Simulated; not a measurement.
Values are calculated unless marked as measured or tabulated.
Kr2+, 34 electrons, occupied as [Ar] 3d10 4s2 4p4 (the NIST ground configuration).

Level of theory: Dirac Kohn-Sham, PW91, spin-unpolarised, spherical densities, finite nucleus; open shells fill j = l - 1/2 first; Fermi nuclear charge, rms radius 4.1884 fm (a radial shooting solver on a logarithmic mesh with Libxc functionals).

Energy parts (hartree):
part                       energy
total                 -2789.58521
kinetic                2864.74130
electron-nucleus      -6709.03865
Hartree                1151.10493
exchange-correlation    -96.39280

Orbitals (lengths in bohr, moments of r in powers of bohr; r(90%) holds 90 % of the orbital's charge):
orbital,occ.,eigenvalue (hartree),<1/r>,r(90%),<r^4>,small-component weight
1s1/2,2,-521.1569,36.77,0.0742,0.00001386,1.71e-02
2s1/2,2,-69.43613,8.228,0.284,0.002721,3.39e-03
2p1/2,2,-62.85079,8.198,0.257,0.001861,3.39e-03
2p3/2,4,-60.87121,7.913,0.263,0.002022,3.30e-03
3s1/2,2,-10.62841,2.714,0.788,0.1652,8.31e-04
3p1/2,2,-8.30210,2.600,0.813,0.1866,7.79e-04
3p3/2,4,-8.01064,2.532,0.829,0.2013,7.56e-04
3d3/2,4,-3.95338,2.285,0.905,0.2989,6.38e-04
3d5/2,6,-3.90535,2.268,0.911,0.3072,6.31e-04
4s1/2,2,-1.69376,0.8904,2.20,10.08,1.45e-04
4p1/2,2,-1.15890,0.7687,2.56,18.47,1.12e-04
4p3/2,2,-1.12927,0.7529,2.61,19.81,1.08e-04

The highest occupied level is 4p3/2 at -30.729 eV. For comparison, the ionisation energy in NIST's Atomic Spectra Database is 35.84 eV (measured). In exact Kohn-Sham theory the highest level is minus the ionisation energy, but local and semilocal functionals leave it too shallow, through self-interaction and a potential that decays too fast; potentials with the right tail come closer. Summed over all electrons, <r^2> = 25.65 bohr^2, which gives a Langevin (diamagnetic) susceptibility term of -20.3 x 10^-6 cm^3/mol. The electron density at the nucleus is 4.943e+04 e/bohr^3. The density falls to 0.001 e/bohr^3 at r = 3.48 bohr.

Beside tabulated values, note that spin-unpolarised runs miss the spin-polarisation part of the exchange energy of open shells.

The run behind this took 0.09 s (wall time) on one thread (processor not recorded).
